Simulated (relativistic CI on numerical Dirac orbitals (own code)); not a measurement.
## Energy levels of Cm XXXIII

Calculated at this level of theory: Dirac-Coulomb-Breit CI, orbitals from a KLI potential per configuration, model QED (radiative potential, 1s self-energy scaled to tabulated hydrogen-like ionisation energies), unscaled Slater integrals (own radial code, finite nucleus).

Configurations in the expansion (outside the closed core [Kr] 4d10): 4f14 5s2 5p2, 4f14 5s 5p3, 4f14 5s2 5p 5d, 4f14 5p4, 4f14 5s2 5d2, 4f14 5s 5p2 5d, 4f14 5s2 5p 5f, 4f14 5p2 5d2, 4f14 5s2 5p 5g, 4f14 5s 5p2 5f, 4f12 5s2 5p4, 4f14 5s2 5f2, 4f13 5s2 5p3, 4f14 5p3 5d, 4f13 5s 5p4, 4f14 5s 5p 5d2, 4f14 5s 5p2 5g, 4f14 5s2 5p 6s, 4f14 5s2 5d 5f, 4f14 5s2 5d 6s, 4f14 5s2 5g2, 4f14 5p2 5f2, 4f14 5s2 5p 6p, 4f14 5p3 5f, 4f14 5s2 5d 5g, 4f13 5s 5p3 5d, 4f14 5s 5p 5d 5f, 4f13 5s2 5p2 5d, 4f13 5s2 5p 5d2, 4f14 5p3 6s, 4f14 5s 5p 5d 6s, 4f14 5s 5p2 6s, 4f14 5s2 5p 6d, 4f14 5s2 5f 6s, 4f14 5p2 5g2, 4f14 5s2 6s2. Levels of other configurations are missing.

The lowest level is 4f14 5s2 5p2 3P_0, with 69 % of that term; Hund's rules for 4f14 5s2 5p2 give 3P with J = 0, in agreement.

```
No.      Configuration  Term  J   E (Ry)   %        jj configuration (%)
  1       4f14 5s2 5p2    3P  0   0.0000  69               5p1/2^2 (100)
  2       4f14 5s2 5p2    3P  1   6.5991  99            5p1/2 5p3/2 (99)
  3       4f14 5s2 5p2    1D  2   6.8125  64            5p1/2 5p3/2 (99)
  4        5s 5p3(2P°)   3P°  2  12.1033  46               5s 5p3/2 (97)
  5        5s 5p3(2D°)   3D°  1  12.8649  34               5s 5p3/2 (95)
  6       4f14 5s2 5p2    3P  2  13.5795  64                5p3/2^2 (99)
  7       4f14 5s2 5p2    1S  0  14.0463  68                5p3/2^2 (99)
  8     4f14 5s2 5p 5d   3F°  2  15.2344  74            5p1/2 5d3/2 (99)
  9     4f14 5s2 5p 5d   3D°  1  16.1227  51            5p1/2 5d3/2 (95)
 10     4f14 5s2 5p 5d   3P°  2  16.8947  43            5p1/2 5d5/2 (92)
 11     4f14 5s2 5p 5d   3F°  3  16.9390  51            5p1/2 5d5/2 (95)
 12        5s 5p3(2D°)   3D°  2  18.5602  49       5s 5p1/2 5p3/2^2 (92)
 13        5s 5p3(2D°)   3D°  3  18.9973  94       5s 5p1/2 5p3/2^2 (94)
 14        5s 5p3(2P°)   3P°  0  19.2529  96       5s 5p1/2 5p3/2^2 (96)
 15        5s 5p3(2P°)   3P°  1  19.6521  44       5s 5p1/2 5p3/2^2 (95)
 16        5s 5p3(2D°)   1D°  2  19.7485  71       5s 5p1/2 5p3/2^2 (92)
 17        5s 5p3(4S°)   3S°  1  19.8185  37       5s 5p1/2 5p3/2^2 (97)
 18  5s 5p2(1S)<2S> 5d    3D  1  20.7889  42       5s 5p1/2^2 5d3/2 (98)
 19  5s 5p2(1S)<2S> 5d    3D  2  20.9625  30       5s 5p1/2^2 5d3/2 (95)
 20  5s 5p2(1S)<2S> 5d    3D  3  22.3722  33       5s 5p1/2^2 5d5/2 (96)
 21     4f14 5s2 5p 5d   3D°  2  22.6090  49            5p3/2 5d3/2 (92)
 22     4f14 5s2 5p 5d   3P°  1  22.7008  56            5p3/2 5d3/2 (95)
 23     4f14 5s2 5p 5d   3P°  0  22.7057  96            5p3/2 5d3/2 (96)
 24     4f14 5s2 5p 5d   3F°  3  22.7215  45            5p3/2 5d3/2 (94)
 25  5s 5p2(3P)<4P> 5d    3F  2  22.7228  28       5s 5p1/2^2 5d5/2 (93)
 26     4f14 5s2 5p 5d   3F°  4  23.3489  99            5p3/2 5d5/2 (99)
 27     4f14 5s2 5p 5d   3P°  2  23.5622  43            5p3/2 5d5/2 (92)
 28     4f14 5s2 5p 5d   3D°  3  24.3097  56            5p3/2 5d5/2 (94)
 29     4f14 5s2 5p 5d   1P°  1  24.4125  63            5p3/2 5d5/2 (96)
 30      4f13 5p3(2P°)    3G  5  24.9868  52          4f7/2^7 5p3/2 (99)
 31      4f13 5p3(2P°)    3D  2  25.0340  32          4f7/2^7 5p3/2 (98)
 32      4f13 5p3(4S°)    3F  3  25.1155  36          4f7/2^7 5p3/2 (99)
 33      4f13 5p3(2P°)    3F  4  25.2249  50          4f7/2^7 5p3/2 (99)
 34           4f14 5p4    3P  2  25.2499  58                5p3/2^2 (86)
 35           4f14 5p4    1S  0  25.6092  56                5p3/2^2 (89)
 36      4f13 5p3(2P°)    3D  1  26.0024  60  4f5/2^5 4f7/2^8 5p3/2 (99)
 37      4f13 5p3(2P°)    3G  4  26.1504  26  4f5/2^5 4f7/2^8 5p3/2 (99)
 38        5s 5p3(2P°)   3P°  2  26.1988  48             5s 5p3/2^3 (93)
 39      4f13 5p3(2P°)    3F  2  26.2308  48  4f5/2^5 4f7/2^8 5p3/2 (98)
 40      4f13 5p3(2P°)    3F  3  26.3113  33  4f5/2^5 4f7/2^8 5p3/2 (98)
 41  5s 5p2(3P)<4P> 5d    5D  0  26.9001  84   5s 5p1/2 5p3/2 5d3/2 (96)
 42  5s 5p2(3P)<4P> 5d    5D  1  26.9297  54   5s 5p1/2 5p3/2 5d3/2 (98)
 43        5s 5p3(2P°)   1P°  1  26.9341  38             5s 5p3/2^3 (96)
 44  5s 5p2(3P)<4P> 5d    5F  2  26.9429  45   5s 5p1/2 5p3/2 5d3/2 (94)
 45     4f14 5s2 5p 5f    3G  3  26.9624  28   5s 5p1/2 5p3/2 5d3/2 (61)
 46  5s 5p2(3P)<4P> 5d    5F  3  27.1860  26   5s 5p1/2 5p3/2 5d3/2 (53)
 47  5s 5p2(1D)<2D> 5d    3G  4  27.3348  29   5s 5p1/2 5p3/2 5d3/2 (70)
 48     4f14 5s2 5p 5f    3F  2  27.4206  37            5p1/2 5f5/2 (75)
 49     4f14 5s2 5p 5f    3D  3  27.6807  34            5p1/2 5f7/2 (66)
 50  5s 5p2(1D)<2D> 5d    3F  2  27.9056  62   5s 5p1/2 5p3/2 5d3/2 (83)
 51     4f14 5s2 5p 5f    3G  4  27.9269  28            5p1/2 5f7/2 (68)
 52  5s 5p2(3P)<4P> 5d    5P  3  28.0628  30   5s 5p1/2 5p3/2 5d3/2 (59)
 53  5s 5p2(3P)<4P> 5d    5D  4  28.0641  49   5s 5p1/2 5p3/2 5d5/2 (98)
 54  5s 5p2(1D)<2D> 5d    3P  1  28.0695  23   5s 5p1/2 5p3/2 5d3/2 (95)
 55  5s 5p2(1D)<2D> 5d    3D  2  28.0935  29   5s 5p1/2 5p3/2 5d3/2 (88)
 56  5s 5p2(3P)<2P> 5d    3D  1  28.2028  35   5s 5p1/2 5p3/2 5d3/2 (92)
 57  5s 5p2(1D)<2D> 5d    3G  3  28.4804  34   5s 5p1/2 5p3/2 5d3/2 (74)
 58  5s 5p2(1D)<2D> 5d    3G  5  28.5974  58   5s 5p1/2 5p3/2 5d5/2 (98)
 59  5s 5p2(3P)<4P> 5d    3P  2  28.6286  38   5s 5p1/2 5p3/2 5d5/2 (94)
 60  5s 5p2(1D)<2D> 5d    3D  1  28.6816  55   5s 5p1/2 5p3/2 5d3/2 (70)
 61  5s 5p2(3P)<4P> 5d    3F  3  28.9640  41   5s 5p1/2 5p3/2 5d5/2 (89)
 62  5s 5p2(1D)<2D> 5d    3P  0  28.9644  79   5s 5p1/2 5p3/2 5d3/2 (86)
 63  5s 5p2(3P)<2P> 5d    3F  2  29.1425  30   5s 5p1/2 5p3/2 5d3/2 (67)
 64  5s 5p2(3P)<4P> 5d    3P  1  29.1766  41   5s 5p1/2 5p3/2 5d5/2 (61)
 65  5s 5p2(3P)<4P> 5d    3D  3  29.2140  56   5s 5p1/2 5p3/2 5d5/2 (89)
 66  5s 5p2(1D)<2D> 5d    1G  4  29.2722  49   5s 5p1/2 5p3/2 5d5/2 (90)
 67  5s 5p2(1D)<2D> 5d    1D  2  29.2780  40   5s 5p1/2 5p3/2 5d5/2 (72)
 68  5s 5p2(3P)<4P> 5d    3D  1  29.6260  43   5s 5p1/2 5p3/2 5d5/2 (94)
 69  5s 5p2(3P)<2P> 5d    3D  3  29.6543  38   5s 5p1/2 5p3/2 5d5/2 (87)
 70  5s 5p2(3P)<2P> 5d    3F  4  29.7140  49   5s 5p1/2 5p3/2 5d5/2 (86)
```

Energies count from the lowest computed level; ° marks odd parity. Percentages are summed over parent terms; the parents shown are those of the largest component, closed shells are left out there, and <> holds an intermediate term. Filled j subshells are mostly left out of the jj labels.

The mean weight of the leading LS term, summed over parents, in these 70 levels is 50 %, and that of the leading jj configuration (from the same eigenvectors) 90 %, so jj coupling describes them better and the LS labels are nominal.

At this charge energies of transitions that change n are usually good to better than 1 %, and those within a shell (Δn = 0) to a few per cent.

LS names give the leading component of a level, which can be under half, so a name can repeat, a term be missing and a line seem to break the LS rules.

The calculation behind this needed 7 s on one thread (processor not recorded).
